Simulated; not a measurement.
Basis sets compared for the cluster Li9⁻ (the lowest singlet isomer of a short search). Charge -1, multiplicity 1. Geometry r2SCAN/def2-TZVPD. The program on 2 threads of Arm Neoverse V2 on a shared host; times are rough, and most runs start from earlier orbitals.

```xyz
9

Li   -1.521   -0.645    0.842
Li    0.572    0.868    2.186
Li   -0.492   -2.774   -1.285
Li    2.142   -1.387   -2.583
Li    1.838    1.283   -0.707
Li    1.354   -1.314    0.361
Li   -2.317    1.784    2.959
Li   -1.123    2.144    0.091
Li   -0.453    0.040   -1.864
```

The restricted singlet is unstable towards broken spin symmetry in Hartree–Fock (as tested in another run); at PBE/def2-SVPD, PBE/def2-TZVPD, PBE0/def2-SVPD, PBE0/def2-TZVPD this wasn't settled. The structure comes from a short search, and lower isomers may exist.

```json
{"level": "PBE/def2-SVPD", "functions": "108", "energy (Eh)": "-67.4507", "HOMO (eV)": "-0.09", "LUMO (eV)": "0.52", "wall time": "2.3 s"}
{"level": "PBE0/def2-SVPD", "functions": "108", "energy (Eh)": "-67.4820", "HOMO (eV)": "-0.48", "LUMO (eV)": "0.95", "wall time": "2.5 s"}
```

**Question.** Estimate the rows for PBE/def2-TZVPD, PBE0/def2-TZVPD.

**Answer.** 
```
          level  functions  energy (Eh)  HOMO (eV)  LUMO (eV)  wall time
 PBE/def2-TZVPD        153     -67.5094      -0.09       0.54      2.7 s
PBE0/def2-TZVPD        153     -67.5404      -0.49       0.97      2.7 s
```
